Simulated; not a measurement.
`[F][GaH][F]` and `C=[CH][Ga]([F])[F]` differ in one atom or group.

PBE0-D4/def2-TZVP geometries, multiplicity 1. Each molecule was computed in one conformer, which needn't be the lowest.

Scalar relativity is left out up to krypton.

```
                                                                                  property  `[F][GaH][F]`
                                        size of the dipole moment (ωB97M-V/def2-TZVPP) / D           2.52
                                                       HOMO energy (B3LYP/def2-TZVPP) / eV         -10.17
                                                      HOMO–LUMO gap (PBE0/def2-TZVPP) / eV           9.02
                                                         HOMO energy (PBE/def2-TZVPP) / eV          -8.69
ideal-gas entropy at 298 K and 1 bar (rigid rotor, harmonic PBE0-D4/def2-TZVP) / J/(mol·K)            278
                                                        HOMO energy (PBE0/def2-TZVPP) / eV         -10.39
```

Q: What does the change do to each property? (Estimate.)

A: The calculation gave: 
```
                                                                                  property  `C=[CH][Ga]([F])[F]`  shift
                                        size of the dipole moment (ωB97M-V/def2-TZVPP) / D                  3.64   1.12
                                                       HOMO energy (B3LYP/def2-TZVPP) / eV                 -8.71   1.46
                                                      HOMO–LUMO gap (PBE0/def2-TZVPP) / eV                  7.22  -1.80
                                                         HOMO energy (PBE/def2-TZVPP) / eV                 -7.80   0.89
ideal-gas entropy at 298 K and 1 bar (rigid rotor, harmonic PBE0-D4/def2-TZVP) / J/(mol·K)                   347     69
                                                        HOMO energy (PBE0/def2-TZVPP) / eV                 -8.95   1.44
```

With PBE0 the HOMO rises by 1.44 eV and the LUMO falls by 0.36 eV, so the gap narrows by about 1.80 eV. PBE moves the HOMO by 0.89 eV and ωB97M-V by 1.53 eV. The zero-point energy changes by 93.2 kJ/mol with +12 modes. Dipoles are sizes alone; their direction can turn.

B3LYP here is the variant with VWN-RPA as its local correlation; programs differ in this.

Positive LUMOs are unbound, so they and the gaps depend on the basis.

Wall times of runs on species here (4 to 8 atoms): PBE0-D4/def2-TZVPP single point (2 runs), 0.65 to 1.3 s each; B97M-V/def2-TZVPP single point (2 runs), 2 to 2.7 s each; wB97M-V/def2-TZVPP single point (2 runs), 2.7 to 4.2 s each; PBE0-D4/def2-TZVP relaxation (2 runs), 4.8 to 14 s each; PBE0-D4/def2-TZVP vibrational analysis (2 runs), 9 to 58 s each. They ran on 4 threads of Arm Neoverse V2 or Intel Xeon 6975P-C. The hosts were shared with other jobs. The program was a development build.
